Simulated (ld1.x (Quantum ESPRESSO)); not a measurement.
Building the ultrasoft potential for tungsten (PBEsol, scalar-relativistic).

Input for ld1.x (Quantum ESPRESSO) 7.5:

```
&input
   title='W', zed=74., rel=1, dft='PBESOL', iswitch=3,
   config='[Xe] 4f14 5d4 6s1 6p1',
   nld=4, rlderiv=3.60, eminld=-5.0, emaxld=5.0, deld=0.02
 /
 &inputp
   pseudotype=3, tm=.true., lloc=-1, rcloc=2.30,
   nlcc=.true.,
   which_augfun='PSQ', rmatch_augfun_nc=.true.,
   file_pseudopw='W.UPF', file_wfcaegen='ae.wfc', file_wfcncgen='nc.wfc', file_beta='beta', file_chi='chi', file_wfcusgen='us.wfc'
 /
8
6S  1  0   1.00   0.00  2.40  3.15  0.0
6S  1  0   0.00   2.10  2.40  3.15  0.0
6P  2  1   1.00   0.00  3.10  3.30  0.0
6P  2  1   0.00   3.75  3.10  3.30  0.0
5D  3  2   4.00   0.00  1.45  2.00  0.0
5D  3  2   0.00  -0.10  1.45  2.00  0.0
4F  4  3  14.00   0.00  0.90  1.00  0.0
4F  4  3   0.00  -2.00  0.90  1.00  0.0
 &test
   configts(1)='4f14 5d4 6s1 6p1'
 /
```

Command:

```bash
ld1.x < W.in > W.out
```

The program printed (shortened: banner, matrices, multipoles, cross overlaps and the repeated all-electron block are left out):

```
Program LD1 v.7.5
     --------------------------- All-electron run ----------------------------

     W
     scalar relativistic calculation

     atomic number is 74.00
     dft =PBESOL   lsd =0 sic =0 latt =0  beta=0.20 tr2=1.0E-14
     Exchange-correlation= PBESOL
                           (   1   4  10   8   0   0   0)
     mesh =1273 r(mesh) =  99.08072 a.u. xmin = -7.00 dx = 0.01250
     1 Ry =  13.60569312 eV, c = 137.03599908

     n l     nl                  e(Ry)          e(Ha)          e(eV)
     1 0     1S 1( 2.00)     -5106.2594     -2553.1297    -69474.1987
     2 0     2S 1( 2.00)      -881.4444      -440.7222    -11992.6625
     2 1     2P 1( 6.00)      -770.9094      -385.4547    -10488.7568
     3 0     3S 1( 2.00)      -203.0766      -101.5383     -2762.9983
     3 1     3P 1( 6.00)      -170.3502       -85.1751     -2317.7326
     4 0     4S 1( 2.00)       -41.9640       -20.9820      -570.9493
     4 1     4P 1( 6.00)       -31.2293       -15.6147      -424.8967
     3 2     3D 1(10.00)      -132.7101       -66.3551     -1805.6133
     5 0     5S 1( 2.00)        -5.9327        -2.9663       -80.7179
     5 1     5P 1( 6.00)        -3.2952        -1.6476       -44.8336
     4 2     4D 1(10.00)       -17.6303        -8.8152      -239.8725
     4 3     4F 1(14.00)        -2.5609        -1.2805       -34.8432
     5 2     5D 1( 4.00)        -0.4357        -0.2179        -5.9284
     6 0     6S 1( 1.00)        -0.4993        -0.2497        -6.7934
     6 1     6P 1( 1.00)        -0.1556        -0.0778        -2.1171

     final scf error:  8.8E-16 reached in  31 iterations

     Etot =  -32275.203576 Ry,  -16137.601788 Ha, -439126.515339 eV

     Ekin =   35566.683510 Ry,   17783.341755 Ha,  483909.381242 eV
     Encl =  -79809.193306 Ry,  -39904.596653 Ha,-1085859.392520 eV
     Eh   =   12603.056584 Ry,    6301.528292 Ha,  171473.320297 eV
     Exc  =    -635.750364 Ry,    -317.875182 Ha,   -8649.824357 eV

     normalization and overlap integrals

     s(1S/1S) =  1.000000  <r> =   0.0183  <r2> =    0.0005  r(max) =   0.0115
     s(2S/2S) =  1.000000  <r> =   0.0776  <r2> =    0.0071  r(max) =   0.0653
     s(2P/2P) =  1.000000  <r> =   0.0694  <r2> =    0.0059  r(max) =   0.0541
     s(3S/3S) =  1.000000  <r> =   0.2011  <r2> =    0.0462  r(max) =   0.1842
     s(3P/3P) =  1.000000  <r> =   0.2014  <r2> =    0.0470  r(max) =   0.1842
     s(4S/4S) =  1.000000  <r> =   0.4496  <r2> =    0.2282  r(max) =   0.4204
     s(4P/4P) =  1.000000  <r> =   0.4781  <r2> =    0.2601  r(max) =   0.4419
     s(3D/3D) =  1.000000  <r> =   0.1824  <r2> =    0.0390  r(max) =   0.1490
     s(5S/5S) =  1.000000  <r> =   1.0668  <r2> =    1.2791  r(max) =   0.9593
     s(5P/5P) =  1.000000  <r> =   1.2486  <r2> =    1.7690  r(max) =   1.0870
     s(4D/4D) =  1.000000  <r> =   0.5115  <r2> =    0.3032  r(max) =   0.4531
     s(4F/4F) =  1.000000  <r> =   0.6078  <r2> =    0.4645  r(max) =   0.4310
     s(5D/5D) =  1.000000  <r> =   2.0198  <r2> =    4.9527  r(max) =   1.4858
     s(6S/6S) =  1.000000  <r> =   3.1002  <r2> =   10.9493  r(max) =   2.6076
     s(6P/6P) =  1.000000  <r> =   4.5174  <r2> =   23.7661  r(max) =   3.6090

     ------------------------ End of All-electron run ------------------------

     --------------------- Generating US pseudopotential ---------------------

      Generating local potential from pseudized AE potential:
      Matching radius rcloc =   2.3000

      Local pseudo, rcloc= 2.273 Estimated cut-off energy=     4.80 Ry

      Computing core charge for nlcc:

       r > 0.49 : true rho core
       r < 0.49 : rho core = a sin(br)/r    a= 133.27  b=   4.80

      Integrated core pseudo-charge :  29.82
      Wfc-us  6S rcutus= 3.145  Estimated cut-off energy=     4.79 Ry
      Wfc-us  6S rcutus= 3.145  Estimated cut-off energy=    10.88 Ry
      Wfc-us  6P rcutus= 3.307  Estimated cut-off energy=     6.72 Ry
      Wfc-us  6P rcutus= 3.307  Estimated cut-off energy=     6.44 Ry
      Wfc-us  5D rcutus= 2.006  Estimated cut-off energy=    28.42 Ry
      Wfc-us  5D rcutus= 2.006  Estimated cut-off energy=    29.50 Ry
      Wfc-us  4F rcutus= 0.996  Estimated cut-off energy=   161.59 Ry
      Wfc-us  4F rcutus= 0.996  Estimated cut-off energy=   168.89 Ry

     Q pseudized with Bessel functions
     Expected ecutrho=     754.9835 due to l1=  3   l2=  3

     ------------------- End of pseudopotential generation -------------------

     Computing logarithmic derivative in   3.58660
     Computing logarithmic derivative in   3.58660
     Computing the partial wave expansion
     R is outside the sphere for l=    0 j= 0.00
     R is outside the sphere for l=    0 j= 0.00
     R is outside the sphere for l=    1 j= 0.00
     R is outside the sphere for l=    1 j= 0.00
     R is outside the sphere for l=    2 j= 0.00
     R is outside the sphere for l=    2 j= 0.00
     R is outside the sphere for l=    3 j= 0.00
     R is outside the sphere for l=    3 j= 0.00

     ---------------------- Testing the pseudopotential ----------------------

     W
     scalar relativistic calculation

     atomic number is 74.00   valence charge is 20.00
     dft =PBESOL   lsd =0 sic =0 latt =0  beta=0.20 tr2=1.0E-14
     mesh =1273 r(mesh) =  99.08072 xmin = -7.00 dx = 0.01250

     n l     nl             e AE (Ry)        e PS (Ry)    De AE-PS (Ry)
     4 3     4F   1(14.00)       -2.56093       -2.56093        0.00000
     3 2     5D   1( 4.00)       -0.43573       -0.43573        0.00000
     1 0     6S   1( 1.00)       -0.49930       -0.49931        0.00000
     2 1     6P   1( 1.00)       -0.15561       -0.15561        0.00000

     eps = 3.7E-15  iter =  6

     Etot =  -32275.203576 Ry,  -16137.601788 Ha, -439126.515339 eV
     Etotps =  -517.063015 Ry,    -258.531508 Ha,   -7035.000713 eV

     Ekin =     182.258908 Ry,      91.129454 Ha,    2479.758765 eV
     Encl =    -817.072059 Ry,    -408.536030 Ha,  -11116.831701 eV
     Ehrt =     383.698419 Ry,     191.849209 Ha,    5220.482935 eV
     Ecxc =    -169.172183 Ry,     -84.586091 Ha,   -2301.704803 eV
     (Ecc =     -99.946138 Ry,     -49.973069 Ha,   -1359.836479 eV)
     Epseu=     -96.776099 Ry,     -48.388050 Ha,   -1316.705909 eV

     ---------------------- End of pseudopotential test ----------------------
```

Generation and configuration tests took about 1.2 s on one core of a shared server CPU.
